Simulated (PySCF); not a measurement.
Predicted microwave data (PBE0-D3(BJ)/def2-SVP geometry optimisation, gas phase (PySCF 2.14.0)) for one isomer of C7H8O2:

```
Rotational constants : A = 4747, B = 960.7, C = 806.1 MHz
Dipole components    : |μa| = 1.25 D, |μb| = 0.29 D, |μc| = 0.63 D
Inertial defect      : -5.53 u·Å²
κ                    : -0.92
```

Problem. Which structure is it? (One computed conformer of each.)
A. `[CH2:1]=[CH:2][C:3]1=[CH:4][C@@H:5]1[O:6][C:7]([CH3:8])=[O:9]` with C1–C2–C3–C4 179°, C4–C5–O6–C7 -150°, C5–O6–C7–C8 -177°
B. `[OH:1][CH2:2][c:3]1[cH:4][cH:5][c:6]([OH:7])[cH:8][cH:9]1` with H–O1–C2–C3 -172°, O1–C2–C3–C4 19°, C5–C6–O7–H 0°
C. `[CH:1]#[C:2][C@H:3]1[CH2:4][CH2:5][C:6](=[O:7])[O:8][CH2:9]1` with C2–C3–C4–C5 -179°, C3–C4–C5–C6 -44°, C4–C5–C6–O7 -163°, C5–C6–O8–C9 -15°

Solution. B. It is OCc1ccc(O)cc1, a near-prolate asymmetric top, point group C1. The candidates at the same level (rigid rotor, commonest isotopes):

```json
{"SMILES": "OCc1ccc(O)cc1", "A (MHz)": "4747", "B (MHz)": "960.7", "C (MHz)": "806.1", "μa (D)": "1.25", "μb (D)": "0.29", "μc (D)": "0.63", "Δ (u·Å²)": "-5.53", "point group": "C1", "rotor": "near-prolate asymmetric top"}
{"SMILES": "C=CC1=C[C@@H]1OC(C)=O", "A (MHz)": "2679", "B (MHz)": "1228", "C (MHz)": "926.9", "μa (D)": "0.43", "μb (D)": "1.04", "μc (D)": "1.06", "Δ (u·Å²)": "-54.93", "point group": "C1", "rotor": "asymmetric top"}
{"SMILES": "C#C[C@H]1CCC(=O)OC1", "A (MHz)": "4646", "B (MHz)": "998.7", "C (MHz)": "851.4", "μa (D)": "3.82", "μb (D)": "1.45", "μc (D)": "0.05", "Δ (u·Å²)": "-21.27", "point group": "C1", "rotor": "near-prolate asymmetric top"}
```

`C=CC1=C[C@@H]1OC(C)=O` has A 44 % too low; `C#C[C@H]1CCC(=O)OC1` has C 6 % too high. No structure here is proved a minimum.

Time and hardware: 3 timed runs behind this (PBE0-D3(BJ)/def2-SVP geometry optimisation; inputs of 17 atoms) took 51 to 98 s of wall time each, on one thread of AMD EPYC 7R43 or Intel Xeon Platinum 8488C (where recorded). Some hosts were shared with other jobs.
